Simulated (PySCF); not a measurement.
Positional isomers: propene methyl+boryl. Isolated molecules, 0 K electronic values unless said otherwise. One relaxed conformer stands for each flexible species; it need not be the lowest. Strings in code marks are SMILES.

The T1 excitation (TDA) from two functionals at the same geometries (M06-2X/def2-TZVP), both in PySCF: PBE-D3(BJ)/def2-TZVP and M06-2X/def2-TZVP. Excitations are Tamm–Dancoff values on a coarser integration grid. The basis has no diffuse functions, so Rydberg states are missing or too high.

```json
[
 {"species": "`BC(=C)CC`", "PBE-D3(BJ)/def2-TZVP (eV)": "3.33"},
 {"species": "`BC=C(C)C`", "PBE-D3(BJ)/def2-TZVP (eV)": "3.33"},
 {"species": "`C(=C\\CC)/B`", "PBE-D3(BJ)/def2-TZVP (eV)": "3.54"},
 {"species": "`BC/C=C\\C`", "PBE-D3(BJ)/def2-TZVP (eV)": "3.75"}
]
```

Q: What does M06-2X/def2-TZVP give for each?

A: 
- `BC(=C)CC`: 3.71
- `BC=C(C)C`: 3.59
- `C(=C\CC)/B`: 3.82
- `BC/C=C\C`: 4.77
Over these rows, drawn at random from the members with no instability flagged (it was tested for open shells, ions and some series alone), PBE minus M06-2X: mean -0.49 eV, from -1.02 eV to -0.27 eV.
